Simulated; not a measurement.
Results of a calculation; reference values are marked as such.
Ag2+, configuration [Kr] 4d9. Level of theory: scalar-relativistic Kohn-Sham, PBE, spin-polarised, spherical densities, finite nucleus; open shells are filled with parallel spins first (spin-orbit coupling, left out, can overturn this in heavy ions); Fermi nuclear charge, rms radius 4.5454 fm (a radial shooting solver on a logarithmic mesh with Libxc functionals).

Local quantities along the radius. ELF = 1/(1 + alpha^2) is the electron localisation function; alpha = (tau - tau_W)/tau_unif compares the Pauli kinetic energy density with that of the uniform gas (summed over spins). tau is taken from the large components.

```
   r/bohr * ELF (the largest magnitude, 0.999, reaches the edge; | marks zero)
 0.001065 |                                                      *
 0.001386 |                                                      *
 0.001805 |                                                      *
  0.00237 |                                                      *
 0.003086 |                                                      *
 0.004018 |                                                      *
 0.005232 |                                                      *
 0.006812 |                                                      *
 0.008942 |                                                      *
  0.01164 |                                                      *
  0.01516 |                                                     *
  0.01974 |                                                   *
  0.02571 |                                             *
  0.03374 |                            *
  0.04394 |                 *
  0.05721 |                    *
   0.0745 |                                  *
  0.09778 |                                         *
   0.1273 |                                  *
   0.1658 |                  *
   0.2159 |                     *
   0.2811 |                                      *
    0.369 |                                         *
   0.4805 |                      *
   0.6256 |          *
   0.8146 |                                   *
    1.061 |                                         *
    1.392 |                                *
    1.813 |                *
    2.361 |    *
    3.074 |*
    4.003 *
```

On this mesh the ELF has minima near r = 0.050, 0.19, 0.63 bohr, which separate the shells, and maxima near 0.098 (0.76), 0.32 (0.77), 1.1 (0.76).

Self-consistent cycle (total energy in hartree, residual of the potential): 1: -5309.225792, 8e+00; 2: -5313.602869, 4e+00; 3: -5314.793491, 5e-01; 4: -5314.794324, 5e-01; 5: -5314.833929, 3e-02; 6: -5314.834232, 7e-03; 7: -5314.834218, 2e-04; 8: -5314.834213, 3e-04; 9: -5314.834213, 6e-05; 10: -5314.834213, 1e-05; 11: -5314.834213, 1e-05; 12: -5314.834213, 7e-08; 13: -5314.834213, 1e-08; 14: -5314.834213, 9e-10.

Run time: the run behind this took 0.25 s of wall time on one thread (processor not recorded).
